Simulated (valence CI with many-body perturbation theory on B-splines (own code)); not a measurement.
**Fr⁵⁴⁺ in brief**

Method: configuration interaction combined with many-body perturbation theory (CI+MBPT): five valence electrons over a frozen Dirac-Fock core [Ar] 3d10, radial functions for each j: 11 s, 11 p, 10 d, 8 f, 5 g, 2 h, with the one-electron correlation potential Σ1 (screened to all orders), the two-electron term Σ2, the three-electron term Σ3, Breit, model QED; selected single and double excitations, second order for the rest, scaled by the run's own slope (own B-spline code, finite nucleus).

No measured spectrum was set against this ion. As an estimate, large intervals hold to a few tenths of a per cent, small ones and those within an open d or f shell to about a per cent. Among the levels kept, up to 2100 cm⁻¹ of a level comes from second order outside the variational space, and about a tenth of that is noise between levels of different J, which matters for small intervals.

Levels are named by their leading jj configuration (3d3/2^4 stands for four electrons in 3d with j = 3/2), which in mixed levels can hold well under half, so a name can repeat and another be missing.

Rates and lifetimes use the calculated energies. Strong lines usually hold to 10 to 20 %, long lifetimes can be off by a factor of two.

(1) What is the ground level?

(2) Where does the other parity begin?

(3) What is the ionisation energy?

(4) Among levels below 65.840 Ry, which E1 lines absorb most strongly from the ground level?

(5) Name the longest-lived excited levels whose lifetime is computed, and their main decay.

Answers

(1) (4s^2 4p1/2^2 4p3/2) J=3/2, composition 48 % 4s²4p³ ²P° + 27 % 4s²4p³ ²D° + 24 % 4s²4p³ ⁴S°, g = 1.344.

(2) At (4s^2 4p1/2^2 4d3/2) J=3/2, 14.799 Ry.

(3) 3259.4 eV; NIST lists 3257 ± 5 eV (theoretical).

(4) to (4s^2 4p1/2 4p3/2 4d3/2) J=5/2 at 2.780 nm, f = 0.781; to (4s^2 4p1/2 4p3/2 4d3/2) J=3/2 at 2.766 nm, f = 0.698; to (4s 4p1/2^2 4p3/2^2) J=3/2 at 3.302 nm, f = 0.298.

(5) (4s^2 4p1/2 4p3/2 4d5/2) J=9/2 at 34.944 Ry lives 238 ns, mostly by E2 to (4s^2 4p1/2^2 4d5/2) J=5/2; (4s^2 4p1/2 4p3/2^2) J=5/2 at 16.684 Ry lives 38.9 ns, mostly by M1 to (4s^2 4p1/2^2 4p3/2) J=3/2; (4s^2 4p1/2 4p3/2^2) J=1/2 at 17.325 Ry lives 15.7 ns, mostly by M1 to (4s^2 4p1/2^2 4p3/2) J=3/2.

Timing: the run behind this needed 3.7 min of wall time on one thread of Intel Xeon 6975P-C (Granite Rapids). The host was shared with other jobs, which can slow a run.
